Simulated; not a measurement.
**Nudged elastic band run: BH7N2S**

Input:

```yaml
crystal:
  periodic: [false, false, false]
  atoms:
    - { symbol: B, position_ang: [-0.094334, -0.55184, -0.317808] }
    - { symbol: H, position_ang: [-0.120776, -1.56114, 0.331944] }
    - { symbol: "N", position_ang: [1.146485, 0.078597, -0.54921] }
    - { symbol: H, position_ang: [2.013937, -0.333824, -0.249313] }
    - { symbol: H, position_ang: [1.267443, 0.907777, -1.111358] }
    - { symbol: "N", position_ang: [-1.322918, -3.9e-05, -0.771314] }
    - { symbol: H, position_ang: [-2.18239, -0.518446, -0.687427] }
    - { symbol: H, position_ang: [-1.377847, 0.745293, -1.450563] }
    - { symbol: S, position_ang: [-0.620122, 2.784893, 1.311672] }
    - { symbol: H, position_ang: [-1.230171, 1.726175, 0.730172] }
    - { symbol: H, position_ang: [0.556492, 2.133555, 1.344005] }
basis:
  gaussian: { orbitals: "6-31G*" }
hamiltonian:
  xc: pbe0
  dispersion: d4
neb:
  order_check: false
  images: 5
  f_tol: 0.03
  max_iterations: 53
  final_atoms:
    - { symbol: B, position_ang: [-0.37484943, 1.02137735, -0.54208279] }
    - { symbol: H, position_ang: [1.22654679, -1.4714079, 2.19499819] }
    - { symbol: "N", position_ang: [0.94511192, 0.51292131, -0.58014173] }
    - { symbol: H, position_ang: [1.20038559, -0.32916138, -1.07096494] }
    - { symbol: H, position_ang: [1.72779551, 1.00511927, -0.18212491] }
    - { symbol: "N", position_ang: [-1.49281286, 0.27307326, -0.97648681] }
    - { symbol: H, position_ang: [-1.41879891, -0.68071212, -1.29444986] }
    - { symbol: H, position_ang: [-2.40376393, 0.6760605, -1.11704953] }
    - { symbol: S, position_ang: [-0.57300282, 2.7462408, 0.10498295] }
    - { symbol: H, position_ang: [-1.88025191, 2.66015442, 0.41082965] }
    - { symbol: H, position_ang: [1.07943906, -1.0026645, 1.63328979] }
  initial_path:
    images:
      - { positions_ang: [[-0.094334, -0.55184, -0.317808], [-0.120776, -1.56114, 0.331944], [1.146485, 0.078597, -0.54921], [2.013937, -0.333824, -0.249313], [1.267443, 0.907777, -1.111358], [-1.322918, -3.9e-05, -0.771314], [-2.18239, -0.518446, -0.687427], [-1.377847, 0.745293, -1.450563], [-0.620122, 2.784893, 1.311672], [-1.230171, 1.726175, 0.730172], [0.556492, 2.133555, 1.344005]] }
      - { positions_ang: [[-0.05653706, -0.36876205, -0.22717742], [-0.07268333, -1.08906966, 0.71712488], [1.21703395, 0.09256456, -0.63837544], [1.96221533, -0.47309172, -0.55020447], [1.4360574, 0.96412352, -1.07708738], [-1.32344277, 0.00581901, -0.78703809], [-2.10872248, -0.62214234, -0.72369687], [-1.45404845, 0.7896545, -1.42340006], [-0.52389754, 2.51420416, 1.15178826], [-1.36966024, 1.94128699, 0.67843703], [0.3294842, 1.65641404, 1.46042957]] }
      - { positions_ang: [[-0.01874013, -0.1856841, -0.13654685], [-0.02459066, -0.61699932, 1.10230575], [1.28758289, 0.10653212, -0.72754088], [1.91049367, -0.61235944, -0.85109595], [1.60467179, 1.02047003, -1.04281675], [-1.32396753, 0.01167702, -0.80276219], [-2.03505496, -0.72583868, -0.75996673], [-1.53024991, 0.83401601, -1.39623712], [-0.42767309, 2.24351531, 0.99190453], [-1.50914948, 2.15639897, 0.62670205], [0.1024764, 1.17927308, 1.57685414]] }
      - { positions_ang: [[0.01905681, -0.00260615, -0.04591627], [0.02350202, -0.14492898, 1.48748663], [1.35813184, 0.12049968, -0.81670632], [1.858772, -0.75162716, -1.15198742], [1.77328619, 1.07681655, -1.00854613], [-1.3244923, 0.01753503, -0.81848628], [-1.96138744, -0.82953502, -0.7962366], [-1.60645136, 0.87837751, -1.36907419], [-0.33144863, 1.97282647, 0.83202079], [-1.64863872, 2.37151096, 0.57496708], [-0.1245314, 0.70213211, 1.69327871]] }
      - { positions_ang: [[-0.11224527, 0.33872168, -0.21130511], [0.42451694, -0.58708862, 1.72332382], [1.22045853, 0.25130689, -0.73785146], [1.63930986, -0.61080524, -1.12497993], [1.75812263, 1.05291746, -0.73307239], [-1.38059915, 0.10271444, -0.87115312], [-1.7805246, -0.77992738, -0.96230769], [-1.87222222, 0.81093851, -1.28506597], [-0.4119667, 2.23063124, 0.58967485], [-1.72584312, 2.46772545, 0.5202546], [0.27679208, 0.13386658, 1.67328241]] }
      - { positions_ang: [[-0.24354735, 0.68004951, -0.37669395], [0.82553186, -1.02924826, 1.95916101], [1.08278523, 0.3821141, -0.6589966], [1.41984772, -0.46998331, -1.09797244], [1.74295907, 1.02901836, -0.45759865], [-1.43670601, 0.18789385, -0.92381997], [-1.59966175, -0.73031975, -1.12837878], [-2.13799307, 0.74349951, -1.20105775], [-0.49248476, 2.48843602, 0.3473289], [-1.80304752, 2.56393993, 0.46554212], [0.67811557, -0.43439896, 1.6532861]] }
      - { positions_ang: [[-0.37484943, 1.02137735, -0.54208279], [1.22654679, -1.4714079, 2.19499819], [0.94511192, 0.51292131, -0.58014173], [1.20038559, -0.32916138, -1.07096494], [1.72779551, 1.00511927, -0.18212491], [-1.49281286, 0.27307326, -0.97648681], [-1.41879891, -0.68071212, -1.29444986], [-2.40376393, 0.6760605, -1.11704953], [-0.57300282, 2.7462408, 0.10498295], [-1.88025191, 2.66015442, 0.41082965], [1.07943906, -1.0026645, 1.63328979]] }
```

Command:

```bash
$ dft run input.yaml --threads 1 --pin off --max-ram 2048MiB --backend cpu --events-out ev --progress --plain --runs-dir out
```

Output, in part (warnings, iteration lines):

```
NEB end point (image 0): max|allowed force component| = 1.321e-2 eV/Å (the criterion of neb.relax_end_points is 1.000e-2)
NEB end point (image 6): max|allowed force component| = 1.662e-2 eV/Å (the criterion of neb.relax_end_points is 1.000e-2)
NEB iter   1: max|band force component| = 9.985e0 eV/Å  barrier→ = 4.8913 eV  barrier← = 5.1277 eV  Δτ_max = 0.1995 Å  (181 SCF iters)
NEB iter   2: max|band force component| = 3.927e0 eV/Å  barrier→ = 3.1408 eV  barrier← = 3.3772 eV  Δτ_max = 0.2000 Å  (136 SCF iters)
NEB iter   3: max|band force component| = 1.233e0 eV/Å  barrier→ = 2.4518 eV  barrier← = 2.6882 eV  Δτ_max = 0.1977 Å  (137 SCF iters)
NEB iter   4: max|band force component| = 1.269e0 eV/Å  barrier→ = 2.1776 eV  barrier← = 2.4140 eV  Δτ_max = 0.0992 Å  (139 SCF iters)
NEB iter   5: max|band force component| = 1.086e0 eV/Å  barrier→ = 1.7101 eV  barrier← = 1.9465 eV  Δτ_max = 0.0979 Å  (139 SCF iters)
NEB iter   6: max|band force component| = 1.389e0 eV/Å  barrier→ = 1.4529 eV  barrier← = 1.6893 eV  Δτ_max = 0.0503 Å  (139 SCF iters)
NEB iter   7: max|band force component| = 1.037e0 eV/Å  barrier→ = 1.3599 eV  barrier← = 1.5963 eV  Δτ_max = 0.0988 Å  (140 SCF iters)
NEB iter   8: max|band force component| = 5.524e-1 eV/Å  barrier→ = 1.3057 eV  barrier← = 1.5421 eV  Δτ_max = 0.1750 Å  (136 SCF iters)
NEB iter   9: max|band force component| = 8.510e-1 eV/Å  barrier→ = 1.2148 eV  barrier← = 1.4512 eV  CI = image 2  Δτ_max = 0.1965 Å  (140 SCF iters)
NEB iter  10: max|band force component| = 1.125e0 eV/Å  barrier→ = 1.7193 eV  barrier← = 1.9557 eV  CI = image 2  Δτ_max = 0.1997 Å  (141 SCF iters)
NEB iter  11: max|band force component| = 1.206e0 eV/Å  barrier→ = 1.8130 eV  barrier← = 2.0494 eV  CI = image 2  Δτ_max = 0.1964 Å  (132 SCF iters)
NEB iter  12: max|band force component| = 1.236e0 eV/Å  barrier→ = 1.8145 eV  barrier← = 2.0509 eV  CI = image 2  Δτ_max = 0.1973 Å  (142 SCF iters)
NEB iter  13: max|band force component| = 1.166e0 eV/Å  barrier→ = 1.7196 eV  barrier← = 1.9561 eV  CI = image 2  Δτ_max = 0.1967 Å  (134 SCF iters)
NEB iter  14: max|band force component| = 1.477e0 eV/Å  barrier→ = 1.5697 eV  barrier← = 1.8061 eV  CI = image 2  Δτ_max = 0.1985 Å  (134 SCF iters)
NEB iter  15: max|band force component| = 1.886e0 eV/Å  barrier→ = 1.4339 eV  barrier← = 1.6703 eV  CI = image 2  Δτ_max = 0.1972 Å  (134 SCF iters)
NEB iter  16: max|band force component| = 2.183e0 eV/Å  barrier→ = 1.4895 eV  barrier← = 1.7259 eV  CI = image 2  Δτ_max = 0.1975 Å  (133 SCF iters)
NEB iter  17: max|band force component| = 2.345e0 eV/Å  barrier→ = 1.6162 eV  barrier← = 1.8526 eV  CI = image 2  Δτ_max = 0.2000 Å  (133 SCF iters)
NEB iter  18: max|band force component| = 2.059e0 eV/Å  barrier→ = 2.6311 eV  barrier← = 2.8675 eV  CI = image 2  Δτ_max = 0.1996 Å  (140 SCF iters)
NEB iter  19: max|band force component| = 1.964e0 eV/Å  barrier→ = 2.7107 eV  barrier← = 2.9471 eV  CI = image 2  Δτ_max = 0.0997 Å  (146 SCF iters)
NEB iter  20: max|band force component| = 1.874e0 eV/Å  barrier→ = 2.5752 eV  barrier← = 2.8116 eV  CI = image 2  Δτ_max = 0.1994 Å  (135 SCF iters)
NEB iter  21: max|band force component| = 1.729e0 eV/Å  barrier→ = 2.1709 eV  barrier← = 2.4073 eV  CI = image 2  Δτ_max = 0.1003 Å  (136 SCF iters)
NEB iter  22: max|band force component| = 1.614e0 eV/Å  barrier→ = 1.9655 eV  barrier← = 2.2019 eV  CI = image 2  Δτ_max = 0.1970 Å  (133 SCF iters)
NEB iter  23: max|band force component| = 1.421e0 eV/Å  barrier→ = 1.6347 eV  barrier← = 1.8711 eV  CI = image 2  Δτ_max = 0.1953 Å  (133 SCF iters)
NEB iter  24: max|band force component| = 1.296e0 eV/Å  barrier→ = 1.6105 eV  barrier← = 1.8470 eV  CI = image 2  Δτ_max = 0.1966 Å  (132 SCF iters)
NEB iter  25: max|band force component| = 1.235e0 eV/Å  barrier→ = 1.6326 eV  barrier← = 1.8691 eV  CI = image 2  Δτ_max = 0.1981 Å  (132 SCF iters)
NEB iter  26: max|band force component| = 1.123e0 eV/Å  barrier→ = 1.9096 eV  barrier← = 2.1460 eV  CI = image 2  Δτ_max = 0.1982 Å  (141 SCF iters)
NEB iter  27: max|band force component| = 6.465e-1 eV/Å  barrier→ = 2.1364 eV  barrier← = 2.3728 eV  CI = image 2  Δτ_max = 0.1959 Å  (133 SCF iters)
NEB iter  28: max|band force component| = 9.707e-1 eV/Å  barrier→ = 2.1824 eV  barrier← = 2.4188 eV  CI = image 2  Δτ_max = 0.1004 Å  (134 SCF iters)
NEB iter  29: max|band force component| = 7.687e-1 eV/Å  barrier→ = 2.1390 eV  barrier← = 2.3754 eV  CI = image 2  Δτ_max = 0.1001 Å  (132 SCF iters)
NEB iter  30: max|band force component| = 4.462e-1 eV/Å  barrier→ = 2.1183 eV  barrier← = 2.3547 eV  CI = image 2  Δτ_max = 0.0998 Å  (135 SCF iters)
NEB iter  31: max|band force component| = 3.091e-1 eV/Å  barrier→ = 2.1076 eV  barrier← = 2.3440 eV  CI = image 2  Δτ_max = 0.0996 Å  (134 SCF iters)
NEB iter  32: max|band force component| = 1.955e-1 eV/Å  barrier→ = 2.0979 eV  barrier← = 2.3343 eV  CI = image 2  Δτ_max = 0.0551 Å  (136 SCF iters)
NEB iter  33: max|band force component| = 1.296e-1 eV/Å  barrier→ = 2.0943 eV  barrier← = 2.3307 eV  CI = image 2  Δτ_max = 0.0803 Å  (136 SCF iters)
NEB iter  34: max|band force component| = 9.380e-2 eV/Å  barrier→ = 2.0923 eV  barrier← = 2.3287 eV  CI = image 2  Δτ_max = 0.0471 Å  (135 SCF iters)
NEB iter  35: max|band force component| = 7.411e-2 eV/Å  barrier→ = 2.0908 eV  barrier← = 2.3272 eV  CI = image 2  Δτ_max = 0.0997 Å  (126 SCF iters)
NEB iter  36: max|band force component| = 1.048e-1 eV/Å  barrier→ = 2.0890 eV  barrier← = 2.3254 eV  CI = image 2  Δτ_max = 0.0499 Å  (127 SCF iters)
NEB iter  37: max|band force component| = 1.241e-1 eV/Å  barrier→ = 2.0861 eV  barrier← = 2.3225 eV  CI = image 2  Δτ_max = 0.0250 Å  (126 SCF iters)
NEB iter  38: max|band force component| = 1.290e-1 eV/Å  barrier→ = 2.0840 eV  barrier← = 2.3204 eV  CI = image 2  Δτ_max = 0.0250 Å  (122 SCF iters)
NEB iter  39: max|band force component| = 1.298e-1 eV/Å  barrier→ = 2.0816 eV  barrier← = 2.3180 eV  CI = image 2  Δτ_max = 0.0500 Å  (129 SCF iters)
NEB iter  40: max|band force component| = 1.333e-1 eV/Å  barrier→ = 2.0761 eV  barrier← = 2.3125 eV  CI = image 2  Δτ_max = 0.0996 Å  (130 SCF iters)
NEB iter  41: max|band force component| = 2.024e-1 eV/Å  barrier→ = 2.0665 eV  barrier← = 2.3030 eV  CI = image 2  Δτ_max = 0.0996 Å  (136 SCF iters)
NEB iter  42: max|band force component| = 2.644e-1 eV/Å  barrier→ = 2.0567 eV  barrier← = 2.2931 eV  CI = image 2  Δτ_max = 0.0998 Å  (135 SCF iters)
NEB iter  43: max|band force component| = 3.003e-1 eV/Å  barrier→ = 2.0435 eV  barrier← = 2.2799 eV  CI = image 2  Δτ_max = 0.0997 Å  (137 SCF iters)
NEB iter  44: max|band force component| = 2.991e-1 eV/Å  barrier→ = 2.0286 eV  barrier← = 2.2650 eV  CI = image 2  Δτ_max = 0.0995 Å  (135 SCF iters)
NEB iter  45: max|band force component| = 2.812e-1 eV/Å  barrier→ = 2.0186 eV  barrier← = 2.2550 eV  CI = image 2  Δτ_max = 0.0497 Å  (133 SCF iters)
NEB iter  46: max|band force component| = 2.544e-1 eV/Å  barrier→ = 2.0113 eV  barrier← = 2.2477 eV  CI = image 2  Δτ_max = 0.0989 Å  (132 SCF iters)
NEB iter  47: max|band force component| = 2.566e-1 eV/Å  barrier→ = 2.0096 eV  barrier← = 2.2460 eV  CI = image 2  Δτ_max = 0.1957 Å  (128 SCF iters)
NEB iter  48: max|band force component| = 2.844e-1 eV/Å  barrier→ = 2.0086 eV  barrier← = 2.2450 eV  CI = image 2  Δτ_max = 0.1977 Å  (137 SCF iters)
NEB iter  49: max|band force component| = 3.158e-1 eV/Å  barrier→ = 2.0082 eV  barrier← = 2.2447 eV  CI = image 2  Δτ_max = 0.0581 Å  (133 SCF iters)
NEB iter  50: max|band force component| = 2.264e-1 eV/Å  barrier→ = 2.0080 eV  barrier← = 2.2444 eV  CI = image 2  Δτ_max = 0.0996 Å  (124 SCF iters)
NEB iter  51: max|band force component| = 1.733e-1 eV/Å  barrier→ = 2.0078 eV  barrier← = 2.2442 eV  CI = image 2  Δτ_max = 0.0446 Å  (123 SCF iters)
NEB iter  52: max|band force component| = 4.180e-2 eV/Å  barrier→ = 2.0076 eV  barrier← = 2.2440 eV  CI = image 2  Δτ_max = 0.0569 Å  (120 SCF iters)
NEB iter  53: max|band force component| = 9.218e-2 eV/Å  barrier→ = 2.0074 eV  barrier← = 2.2438 eV  CI = image 2  Δτ_max = 0.0246 Å  (125 SCF iters)
Error: NEB band did not converge after 53 iterations: max|band force component| = 9.22e-2 eV/Å (threshold 3.0e-2); raise `neb.max_iterations` in a new run, which can start from the last band evaluated (`neb.initial_path`, with `crystal.atoms` and `neb.final_atoms` set to its first and last images), …
```

It did not converge within its limit. The band didn't meet its force threshold, so its energies are provisional: the largest band force was still 0.09 eV/Å, and over the last iterations the top stayed at 2.01 eV. Neighbouring images lie up to 1.8 Å apart, so the band is torn or far too coarse. The orbitals stay closed-shell, which can raise the energy where a bond breaks towards radicals; this wasn't checked here.

Final band (atoms are numbered from 1 in the order of the input):

```json
{"image": "0", "path coordinate (Å)": "0.00", "energy (eV)": "0.00", "B1–H2 (Å)": "1.20", "S9–H11 (Å)": "1.35", "B1–S9 (Å)": "3.75"}
{"image": "1", "path coordinate (Å)": "1.81", "energy (eV)": "0.22", "B1–H2 (Å)": "1.21", "S9–H11 (Å)": "1.35", "B1–S9 (Å)": "3.30"}
{"image": "2", "path coordinate (Å)": "3.62", "energy (eV)": "2.01", "B1–H2 (Å)": "1.35", "S9–H11 (Å)": "1.69", "B1–S9 (Å)": "2.24"}
{"image": "3", "path coordinate (Å)": "5.22", "energy (eV)": "-0.02", "B1–H2 (Å)": "2.58", "S9–H11 (Å)": "2.57", "B1–S9 (Å)": "1.86"}
{"image": "4", "path coordinate (Å)": "6.82", "energy (eV)": "0.26", "B1–H2 (Å)": "2.95", "S9–H11 (Å)": "3.16", "B1–S9 (Å)": "1.84"}
{"image": "5", "path coordinate (Å)": "8.41", "energy (eV)": "-0.22", "B1–H2 (Å)": "3.59", "S9–H11 (Å)": "3.79", "B1–S9 (Å)": "1.85"}
{"image": "6", "path coordinate (Å)": "10.01", "energy (eV)": "-0.24", "B1–H2 (Å)": "4.03", "S9–H11 (Å)": "4.37", "B1–S9 (Å)": "1.85"}
```

The run took 15 min on 1 thread of Arm Neoverse V2, with other jobs on the host, peak memory 0.16 GiB.
